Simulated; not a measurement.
Ag45+, configuration [He] (the NIST ground configuration). All-electron calculation, scalar-relativistic Kohn-Sham, PBE, spin-polarised, spherical densities, finite nucleus; Fermi nuclear charge, rms radius 4.5454 fm. Program: a radial shooting solver on a logarithmic mesh with Libxc functionals.

Normalised radial functions P(r) = r R(r), r in bohr:

r             1s       2s
0.00156   1.1001   0.3975
0.00189   1.2973   0.4682
0.00229   1.5248   0.5496
0.002775  1.7850   0.6424
0.003336  2.0666   0.7421
0.004042  2.3943   0.8572
0.004897  2.7546   0.9821
0.005886  3.1258   1.1083
0.007132  3.5309   1.2418
0.008642  3.9397   1.3695
0.01047   4.3306   1.4796
0.01259   4.6620   1.5542
0.01525   4.9287   1.5798
0.01848   5.0756   1.5279
0.02221   5.0676   1.3800
0.02691   4.8732   1.0980
0.03261   4.4750   0.6668
0.03951   3.8860   0.0838
0.0475    3.1864  -0.5948
0.05755   2.3920  -1.3694
0.06973   1.6276  -2.1124
0.08382   1.0067  -2.6752
0.1016    0.5298  -2.9819
0.1231    0.2344  -2.9216
0.1491    0.0840  -2.5062
0.1792    0.0248  -1.8856
0.2172    0.0051  -1.1891
0.2631    0.0007  -0.6163
0.3163    0.0001  -0.2640
0.3832    0.0000  -0.0830

1s: eigenvalue -29853 eV, 0 radial nodes, <r> = 0.0309 bohr, 90 % of the charge inside 0.0554 bohr. 2s (empty): eigenvalue -7338.8 eV, 1 radial node at r = 0.0405 bohr, <r> = 0.125 bohr, 90 % of the charge inside 0.191 bohr.

The calculation behind this took 0.04 s of wall time on one thread (processor not recorded).
